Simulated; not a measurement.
Born–Oppenheimer molecular dynamics of Cl₂H₂Sn (5 atoms, charge 0, multiplicity 1). It starts at the highest image of a converged band. Of that band: Neighbouring images differ by up to 1.3 eV, so the band resolves the path poorly. A vibrational analysis at the climbing image gives one clearly imaginary mode, 1017i cm⁻¹: a first-order saddle point.

The calculation used RKS PBE0-D4/def2-SVP.

* ensemble: NVE (velocity Verlet)
* time step: 0.5 fs
* steps asked: 200
* starting velocities drawn for: 100 K
* seed: 3791

First frame:

```xyz
5
Properties=species:S:1:pos:R:3
Sn 0.277 0.077 -0.422
Cl 1.275 -0.022 2.012
H 1.879 -0.084 0.348
H -0.892 1.338 -0.288
Cl -1.062 -1.856 -0.605
```

**Question.** How far do the bonds stretch over the last three quarters of this one trajectory? (Pairs bonded in most of those frames.)

**Answer.** 
| bond | mean (Å) | spread (Å) | shortest | longest |
| --- | --- | --- | --- | --- |
| Sn1–H4 | 1.789 | 0.017 | 1.76 | 1.82 |
| Sn1–Cl5 | 2.425 | 0.038 | 2.36 | 2.47 |
| Cl2–H3 | 1.330 | 0.104 | 1.16 | 1.48 |

Mean temperature of the second half: 1602 K. The conserved energy stayed within 0.93 meV per atom of its start (net change 0.25 meV per atom), so the integration is sound. The kinetic energy rose, since the run started high on the potential surface and went downhill. It ends in pieces (ClH + ClHSn), so much of that is their flight and rotation, not heat. A run of 0.1 ps of so small a system gives no equilibrium averages. The orbitals stay closed-shell, which can raise the energy where a bond breaks towards radicals; this wasn't checked here.

Run time: 7.3 min on 1 thread of Arm Neoverse V2 (shared host), peak memory 0.15 GiB.
